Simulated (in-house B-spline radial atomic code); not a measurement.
RPA and G0W0 for Og6+, [Rn] 5f14 6d10 7s2, as one setting changes: the share of exact exchange in the PBE hybrid start. A dash marks a level of low quasi-particle weight. Computed with a B-spline radial code for spherical atoms: all electrons, scalar-relativistic (spin-free one-electron X2C), finite nucleus, each spin shell either full or empty, empty states to l = 9 with an (l + 1/2)⁻⁴ tail; G0W0 by contour deformation at full frequency.

The configuration is carried over from the isoelectronic series.

Without the two-electron picture change, the correlation of inner shells comes somewhat too large for so heavy an element.

```json
{"share of exact exchange in the PBE hybrid start": "0", "mean-field level (eV)": "-87.48", "G0W0 level (eV)": "7s -94.54", "RPA correlation (Eh)": "-11.366"}
{"share of exact exchange in the PBE hybrid start": "0.1", "mean-field level (eV)": "-88.09", "G0W0 level (eV)": "7s -94.50", "RPA correlation (Eh)": "-11.304"}
{"share of exact exchange in the PBE hybrid start": "0.2", "mean-field level (eV)": "?", "G0W0 level (eV)": "?", "RPA correlation (Eh)": "?"}
{"share of exact exchange in the PBE hybrid start": "0.3", "mean-field level (eV)": "-89.32", "G0W0 level (eV)": "7s -94.43", "RPA correlation (Eh)": "-11.184"}
{"share of exact exchange in the PBE hybrid start": "0.4", "mean-field level (eV)": "-89.93", "G0W0 level (eV)": "7s -94.39", "RPA correlation (Eh)": "-11.126"}
{"share of exact exchange in the PBE hybrid start": "0.5", "mean-field level (eV)": "-90.54", "G0W0 level (eV)": "7s -94.36", "RPA correlation (Eh)": "-11.069"}
{"share of exact exchange in the PBE hybrid start": "0.6", "mean-field level (eV)": "?", "G0W0 level (eV)": "?", "RPA correlation (Eh)": "?"}
{"share of exact exchange in the PBE hybrid start": "0.7", "mean-field level (eV)": "-91.76", "G0W0 level (eV)": "7s -94.30", "RPA correlation (Eh)": "-10.958"}
{"share of exact exchange in the PBE hybrid start": "0.8", "mean-field level (eV)": "-92.37", "G0W0 level (eV)": "7s -94.26", "RPA correlation (Eh)": "-10.904"}
{"share of exact exchange in the PBE hybrid start": "0.9", "mean-field level (eV)": "-92.97", "G0W0 level (eV)": "7s -94.23", "RPA correlation (Eh)": "-10.851"}
{"share of exact exchange in the PBE hybrid start": "1", "mean-field level (eV)": "-93.58", "G0W0 level (eV)": "7s -94.20", "RPA correlation (Eh)": "-10.799"}
```

What belongs in the row for 0.2?

mean-field level (eV): -88.71; G0W0 level (eV): 7s -94.46; RPA correlation (Eh): -11.243.

What belongs in the row for 0.6?

mean-field level (eV): -91.15; G0W0 level (eV): 7s -94.33; RPA correlation (Eh): -11.013.

Time and hardware: 11 timed runs behind this took 33 to 36 s of wall time each (median 34 s), on one thread (processor not recorded).
